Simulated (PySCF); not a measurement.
# Levels of Db⁷⁶⁺ from EOM-EA-GCCSD

Reference: closed-shell Db⁷⁷⁺, [Ar] 3d10; one electron is added. Calculated with PySCF 2.14, two-component X2C-1e with screened spin-orbit coupling, an uncontracted even-tempered set (17 s from 11 bohr⁻², ratio 2.6; 15 p from 14 bohr⁻², ratio 2.6; 10 d from 14 bohr⁻², ratio 2.6; 5 f from 14 bohr⁻², ratio 2.8); frozen [Ar]; the 94 highest virtual spinors dropped; of the others 70 kept and the rest restored at second order. No Breit or QED terms. Binding energies in eV.

| level | Koopmans | second order | EOM-CCSD |
| --- | --- | --- | --- |
| 4s1/2 | 6757.1 | 6758.8 | 6758.8 |
| 4p1/2 | 6569.6 | 6571.4 | 6571.3 |
| 4p3/2 | 5877.4 | 5878.8 | 5878.7 |

Electric-dipole lines between these computed levels:

```
lower  upper  ΔE (eV)  vacuum wavelength (nm)
4s1/2  4p1/2   187.41                   6.616
4s1/2  4p3/2   880.02                   1.409
```

For comparison, the ionisation energy of Db⁷⁶⁺ is 6760 ± 110 eV (theoretical estimate listed by NIST; NIST Atomic Spectra Database, ionization energies).

The PySCF run behind this took 8.6 s of wall time on one thread of AMD EPYC 7R43. The host was shared, so the time is rough. Work shared with other runs, such as the integrals, isn't counted.
